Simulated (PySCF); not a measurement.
PySCF input for Al(H)(OH)(iPr) (C₃H₉AlO), SMILES C[CH](C)[AlH][OH], PBE/def2-TZVP. Geometry optimised at PBE0-D3(BJ)/def2-SVP. The structure was generated by enumeration; whether it is a known compound was not checked. One conformer was computed; it need not be the lowest.

```python
import numpy as np
from pyscf import gto, scf, dft, lo
from pyscf.data import radii
from pyscf.prop.polarizability import rks as pol

mol = gto.M(
    atom='''
    Al   -0.43125511    0.94893374    0.47754052
    H    -1.48885435    1.32472388    1.60995769
    O     0.65164375    2.15102195   -0.07368748
    H     0.68446468    3.05623016    0.23942792
    C    -0.31510891   -0.82354894   -0.36134561
    C    -0.61746701   -1.95269792    0.62717518
    C     0.99460379   -1.05357062   -1.11558718
    H    -1.13744024   -0.81099855   -1.10755757
    H    -0.66199447   -2.93379612    0.12113562
    H     0.16312291   -2.03364953    1.40323530
    H    -1.57853264   -1.81139028    1.14836099
    H     1.19817603   -0.25835419   -1.84897432
    H     0.98546493   -2.01653327   -1.65748092
    H     1.85659233   -1.08164121   -0.42808585
    ''',
    basis='def2-TZVP',
    charge=0,
    spin=0,
    max_memory=1600,
    verbose=4,
)
mf = dft.RKS(mol, xc='pbe').density_fit(auxbasis='def2-universal-jkfit')
mf.grids.level = 3
mf.conv_tol = 1e-10
mf.max_cycle = 100
mf.kernel()
mf.analyze()

# [left out here: the lines that compute and print the populations, bond orders and multipoles]
```

It prints:

```
PySCF version 2.14.0

[INPUT] verbose = 4
[INPUT] num. atoms = 14
[INPUT] num. electrons = 48
[INPUT] charge = 0
[INPUT] spin (= nelec alpha-beta = 2S) = 0
[INPUT] symmetry False subgroup None
[INPUT] Mole.unit = angstrom
[INPUT] Symbol           X                Y                Z      unit          X                Y                Z       unit  Magmom
[INPUT]  1 Al    -0.431255110000   0.948933740000   0.477540520000 AA   -0.814954047719   1.793224878959   0.902420796182 Bohr   0.0
[INPUT]  2 H     -1.488854350000   1.324723880000   1.609957690000 AA   -2.813526960867   2.503365323871   3.042379106237 Bohr   0.0
[INPUT]  3 O      0.651643750000   2.151021950000  -0.073687480000 AA    1.231428218285   4.064842373428  -0.139249156009 Bohr   0.0
[INPUT]  4 H      0.684464680000   3.056230160000   0.239427920000 AA    1.293450787138   5.775437976036   0.452453195374 Bohr   0.0
[INPUT]  5 C     -0.315108910000  -0.823548940000  -0.361345610000 AA   -0.595469539310  -1.556281946776  -0.682844239214 Bohr   0.0
[INPUT]  6 C     -0.617467010000  -1.952697920000   0.627175180000 AA   -1.166843539854  -3.690064272808   1.185189322325 Bohr   0.0
[INPUT]  7 C      0.994603790000  -1.053570620000  -1.115587180000 AA    1.879528765554  -1.990959924688  -2.108154238276 Bohr   0.0
[INPUT]  8 H     -1.137440240000  -0.810998550000  -1.107557570000 AA   -2.149450536660  -1.532565146919  -2.092980474489 Bohr   0.0
[INPUT]  9 H     -0.661994470000  -2.933796120000   0.121135620000 AA   -1.250988244277  -5.544071172112   0.228913145729 Bohr   0.0
[INPUT] 10 H      0.163122910000  -2.033649530000   1.403235300000 AA    0.308257624542  -3.843040645050   2.651730405322 Bohr   0.0
[INPUT] 11 H     -1.578532640000  -1.811390280000   1.148360990000 AA   -2.982994368287  -3.423031533899   2.170087763234 Bohr   0.0
[INPUT] 12 H      1.198176030000  -0.258354190000  -1.848974320000 AA    2.264224545719  -0.488218662234  -3.494055076154 Bohr   0.0
[...]
MO #193 energy= 4.50076938168084   occ= 0
MO #194 energy= 4.7472255624292    occ= 0
MO #195 energy= 4.75905099477003   occ= 0
MO #196 energy= 5.02140710199911   occ= 0
MO #197 energy= 5.04119884923009   occ= 0
MO #198 energy= 5.06246612126514   occ= 0
MO #199 energy= 5.06998822969634   occ= 0
MO #200 energy= 5.31537155533818   occ= 0
MO #201 energy= 5.35894297692549   occ= 0
MO #202 energy= 6.12353752882279   occ= 0
MO #203 energy= 6.24143154188238   occ= 0
MO #204 energy= 6.39582139131125   occ= 0
MO #205 energy= 6.40576396602623   occ= 0
MO #206 energy= 6.59785639102602   occ= 0
MO #207 energy= 6.91721286465891   occ= 0
MO #208 energy= 7.83512676711957   occ= 0
MO #209 energy= 9.09164287426147   occ= 0
MO #210 energy= 9.29176695202167   occ= 0
MO #211 energy= 9.54964040502126   occ= 0
MO #212 energy= 22.0253552289864   occ= 0
MO #213 energy= 22.0463585567624   occ= 0
MO #214 energy= 22.1642850643545   occ= 0
MO #215 energy= 43.0480926863465   occ= 0
 ** Mulliken pop on meta-lowdin orthogonal AOs  **
 ** Mulliken pop  **
pop of  0 Al 1s           1.99997
pop of  0 Al 2s           1.99942
pop of  0 Al 3s           0.89181
pop of  0 Al 4s           0.00395
pop of  0 Al 5s           0.00020
pop of  0 Al 2px          1.99969
pop of  0 Al 2py          1.99974
pop of  0 Al 2pz          1.99969
pop of  0 Al 3px          0.37919
pop of  0 Al 3py          0.44106
pop of  0 Al 3pz          0.43016
pop of  0 Al 4px          0.00485
pop of  0 Al 4py          0.00612
pop of  0 Al 4pz          0.00429
pop of  0 Al 5px          0.00027
pop of  0 Al 5py          0.00019
pop of  0 Al 5pz          0.00026
pop of  0 Al 6px          0.00032
pop of  0 Al 6py          0.00042
pop of  0 Al 6pz          0.00024
pop of  0 Al 3dxy         0.00434
pop of  0 Al 3dyz         0.00656
pop of  0 Al 3dz^2        0.00303
pop of  0 Al 3dxz         0.00516
pop of  0 Al 3dx2-y2      0.00891
pop of  0 Al 4dxy         0.00145
pop of  0 Al 4dyz         0.00084
pop of  0 Al 4dz^2        0.00058
pop of  0 Al 4dxz         0.00073
pop of  0 Al 4dx2-y2      0.00072
pop of  0 Al 4f-3         0.00061
pop of  0 Al 4f-2         0.00035
pop of  0 Al 4f-1         0.00016
pop of  0 Al 4f+0         0.00024
pop of  0 Al 4f+1         0.00032
pop of  0 Al 4f+2         0.00028
pop of  0 Al 4f+3         0.00039
pop of  1 H 1s            1.14996
pop of  1 H 2s            0.00166
pop of  1 H 3s            0.00126
pop of  1 H 2px           0.00108
pop of  1 H 2py           0.00025
pop of  1 H 2pz           0.00129
pop of  2 O 1s            1.99993
pop of  2 O 2s            1.63220
pop of  2 O 3s            0.00232
pop of  2 O 4s            0.00078
pop of  2 O 5s            0.00008
pop of  2 O 2px           1.81660
pop of  2 O 2py           1.46377
pop of  2 O 2pz           1.80620
pop of  2 O 3px           0.00540
pop of  2 O 3py           0.00320
pop of  2 O 3pz           0.00493
pop of  2 O 4px           0.00042
pop of  2 O 4py           0.00032
pop of  2 O 4pz           0.00028
pop of  2 O 3dxy          0.00136
pop of  2 O 3dyz          0.00196
pop of  2 O 3dz^2         0.00148
pop of  2 O 3dxz          0.00162
pop of  2 O 3dx2-y2       0.00192
pop of  2 O 4dxy          0.00025
pop of  2 O 4dyz          0.00016
pop of  2 O 4dz^2         0.00016
pop of  2 O 4dxz          0.00022
pop of  2 O 4dx2-y2       0.00012
pop of  2 O 4f-3          0.00035
pop of  2 O 4f-2          0.00006
pop of  2 O 4f-1          0.00011
pop of  2 O 4f+0          0.00015
pop of  2 O 4f+1          0.00003
pop of  2 O 4f+2          0.00018
pop of  2 O 4f+3          0.00016
pop of  3 H 1s            0.63997
pop of  3 H 2s            0.00576
pop of  3 H 3s            0.00615
pop of  3 H 2px           0.00154
pop of  3 H 2py           0.00061
pop of  3 H 2pz           0.00155
pop of  4 C 1s            1.99986
pop of  4 C 2s            1.03330
pop of  4 C 3s            0.00109
pop of  4 C 4s            0.00175
pop of  4 C 5s            0.00019
pop of  4 C 2px           1.03309
pop of  4 C 2py           1.17340
pop of  4 C 2pz           1.08256
pop of  4 C 3px           0.00119
pop of  4 C 3py           0.00148
pop of  4 C 3pz           0.00149
pop of  4 C 4px           0.00037
pop of  4 C 4py           0.00076
pop of  4 C 4pz           0.00027
pop of  4 C 3dxy          0.00033
pop of  4 C 3dyz          0.00068
pop of  4 C 3dz^2         0.00031
pop of  4 C 3dxz          0.00077
pop of  4 C 3dx2-y2       0.00082
pop of  4 C 4dxy          0.00026
pop of  4 C 4dyz          0.00028
pop of  4 C 4dz^2         0.00019
pop of  4 C 4dxz          0.00035
pop of  4 C 4dx2-y2       0.00027
pop of  4 C 4f-3          0.00006
pop of  4 C 4f-2          0.00006
pop of  4 C 4f-1          0.00007
pop of  4 C 4f+0          0.00004
pop of  4 C 4f+1          0.00012
pop of  4 C 4f+2          0.00103
pop of  4 C 4f+3          0.00007
pop of  5 C 1s            1.99985
pop of  5 C 2s            1.03410
pop of  5 C 3s            0.00185
pop of  5 C 4s            0.00064
pop of  5 C 5s            0.00002
pop of  5 C 2px           1.12219
pop of  5 C 2py           1.07304
pop of  5 C 2pz           1.09054
pop of  5 C 3px           0.00164
pop of  5 C 3py           0.00166
pop of  5 C 3pz           0.00174
pop of  5 C 4px           0.00025
pop of  5 C 4py           0.00066
pop of  5 C 4pz           0.00047
pop of  5 C 3dxy          0.00023
pop of  5 C 3dyz          0.00079
pop of  5 C 3dz^2         0.00045
pop of  5 C 3dxz          0.00100
pop of  5 C 3dx2-y2       0.00093
pop of  5 C 4dxy          0.00004
pop of  5 C 4dyz          0.00018
pop of  5 C 4dz^2         0.00005
pop of  5 C 4dxz          0.00027
pop of  5 C 4dx2-y2       0.00027
pop of  5 C 4f-3          0.00010
pop of  5 C 4f-2          0.00010
pop of  5 C 4f-1          0.00002
pop of  5 C 4f+0          0.00007
pop of  5 C 4f+1          0.00015
pop of  5 C 4f+2          0.00133
pop of  5 C 4f+3          0.00004
pop of  6 C 1s            1.99985
pop of  6 C 2s            1.03325
pop of  6 C 3s            0.00187
pop of  6 C 4s            0.00069
pop of  6 C 5s            0.00002
pop of  6 C 2px           1.05549
pop of  6 C 2py           1.12503
pop of  6 C 2pz           1.10601
pop of  6 C 3px           0.00213
pop of  6 C 3py           0.00171
pop of  6 C 3pz           0.00160
pop of  6 C 4px           0.00047
pop of  6 C 4py           0.00068
pop of  6 C 4pz           0.00031
pop of  6 C 3dxy          0.00033
pop of  6 C 3dyz          0.00094
pop of  6 C 3dz^2         0.00018
pop of  6 C 3dxz          0.00097
pop of  6 C 3dx2-y2       0.00098
pop of  6 C 4dxy          0.00006
pop of  6 C 4dyz          0.00030
pop of  6 C 4dz^2         0.00006
pop of  6 C 4dxz          0.00019
pop of  6 C 4dx2-y2       0.00024
pop of  6 C 4f-3          0.00008
pop of  6 C 4f-2          0.00008
pop of  6 C 4f-1          0.00006
pop of  6 C 4f+0          0.00004
pop of  6 C 4f+1          0.00010
pop of  6 C 4f+2          0.00142
pop of  6 C 4f+3          0.00002
pop of  7 H 1s            0.88153
pop of  7 H 2s            0.00350
pop of  7 H 3s            0.00219
pop of  7 H 2px           0.00032
pop of  7 H 2py           0.00030
pop of  7 H 2pz           0.00036
pop of  8 H 1s            0.88616
pop of  8 H 2s            0.00345
pop of  8 H 3s            0.00237
pop of  8 H 2px           0.00006
pop of  8 H 2py           0.00045
pop of  8 H 2pz           0.00021
pop of  9 H 1s            0.89056
pop of  9 H 2s            0.00315
pop of  9 H 3s            0.00228
pop of  9 H 2px           0.00031
pop of  9 H 2py           0.00008
pop of  9 H 2pz           0.00032
pop of  10 H 1s           0.88179
pop of  10 H 2s           0.00335
pop of  10 H 3s           0.00228
pop of  10 H 2px          0.00046
pop of  10 H 2py          0.00008
pop of  10 H 2pz          0.00020
pop of  11 H 1s           0.87603
pop of  11 H 2s           0.00374
pop of  11 H 3s           0.00239
pop of  11 H 2px          0.00011
pop of  11 H 2py          0.00032
pop of  11 H 2pz          0.00030
pop of  12 H 1s           0.88966
pop of  12 H 2s           0.00336
pop of  12 H 3s           0.00232
pop of  12 H 2px          0.00012
pop of  12 H 2py          0.00042
pop of  12 H 2pz          0.00019
pop of  13 H 1s           0.88846
pop of  13 H 2s           0.00316
pop of  13 H 3s           0.00230
pop of  13 H 2px          0.00042
pop of  13 H 2py          0.00007
pop of  13 H 2pz          0.00022
 [note: PySCF takes these on meta-Lowdin orbitals]
 ** Mulliken atomic charges  **
charge of    0Al =      0.80351
charge of    1H =     -0.15551
charge of    2O =     -0.74673
charge of    3H =      0.34441
charge of    4C =     -0.33649
charge of    5C =     -0.33466
charge of    6C =     -0.33518
charge of    7H =      0.11179
charge of    8H =      0.10731
charge of    9H =      0.10329
charge of   10H =      0.11184
charge of   11H =      0.11711
charge of   12H =      0.10393
charge of   13H =      0.10537
Dipole moment(X, Y, Z, Debye): -0.30997,  0.39658,  0.25775
Mulliken charges [ 0.4143 -0.0941 -0.5032  0.3003 -0.1669 -0.3715 -0.3484  0.0833  0.1088
  0.1088  0.1276  0.1314  0.1047  0.105 ] spin [0. 0. 0. 0. 0. 0. 0. 0. 0. 0. 0. 0. 0. 0.]
lowdin charges [ 0.1764 -0.1095 -0.1168  0.1716 -0.4082 -0.3133 -0.3068  0.1671  0.118
  0.1228  0.1277  0.1305  0.1164  0.1243] spin [0. 0. 0. 0. 0. 0. 0. 0. 0. 0. 0. 0. 0. 0.]
meta_lowdin charges [ 0.8035 -0.1555 -0.7467  0.3444 -0.3365 -0.3347 -0.3352  0.1118  0.1073
  0.1033  0.1118  0.1171  0.1039  0.1054] spin [0. 0. 0. 0. 0. 0. 0. 0. 0. 0. 0. 0. 0. 0.]
IAO charges [ 0.9669 -0.2161 -0.7928  0.3612 -0.4473 -0.4149 -0.4151  0.14    0.1357
  0.1312  0.14    0.1456  0.1323  0.1332] spin [0. 0. 0. 0. 0. 0. 0. 0. 0. 0. 0. 0. 0. 0.]
bond order Al1-H2: Mayer 0.931, Wiberg (Lowdin) 0.918
bond order Al1-O3: Mayer 1.228, Wiberg (Lowdin) 1.724
bond order Al1-H4: Mayer 0.028, Wiberg (Lowdin) 0.114
bond order O3-H4: Mayer 0.891, Wiberg (Lowdin) 1.027
bond order Al1-C5: Mayer 0.943, Wiberg (Lowdin) 0.983
bond order Al1-C6: Mayer 0.046, Wiberg (Lowdin) 0.194
bond order C5-C6: Mayer 1.007, Wiberg (Lowdin) 1.267
bond order Al1-C7: Mayer 0.030, Wiberg (Lowdin) 0.182
bond order C5-C7: Mayer 1.011, Wiberg (Lowdin) 1.267
bond order C6-C7: Mayer -0.007, Wiberg (Lowdin) 0.153
bond order Al1-H8: Mayer 0.033, Wiberg (Lowdin) 0.112
bond order C5-H8: Mayer 0.900, Wiberg (Lowdin) 0.768
bond order C6-H9: Mayer 0.958, Wiberg (Lowdin) 0.897
bond order C6-H10: Mayer 0.965, Wiberg (Lowdin) 0.898
bond order C6-H11: Mayer 0.962, Wiberg (Lowdin) 0.893
bond order C7-H12: Mayer 0.962, Wiberg (Lowdin) 0.893
bond order C7-H13: Mayer 0.958, Wiberg (Lowdin) 0.898
bond order C7-H14: Mayer 0.965, Wiberg (Lowdin) 0.897
dipole / D [-0.31    0.3966  0.2577] traceless quadrupole (Buckingham) / D A [[-2.5092  0.155   5.3643]
 [ 0.155   4.2069  1.0615]
 [ 5.3643  1.0615 -1.6977]]
ESP charges [ 0.6639 -0.2679 -0.7654  0.4152  0.4054 -0.5739 -0.4813 -0.0658  0.1345
  0.1315  0.0927  0.106   0.0947  0.1104]
Isotropic polarizability 69.4653494681
Polarizability anisotropy 13.1289322784
 [note: both in bohr^3. PySCF forms this anisotropy from the diagonal elements only, so it depends on the axes; the off-diagonal elements here (xy -0.10, xz -7.08, yz 3.00) make the rotationally invariant anisotropy larger]
```

The run converged.

Cost: about 2.2 core-minutes (a rough figure).
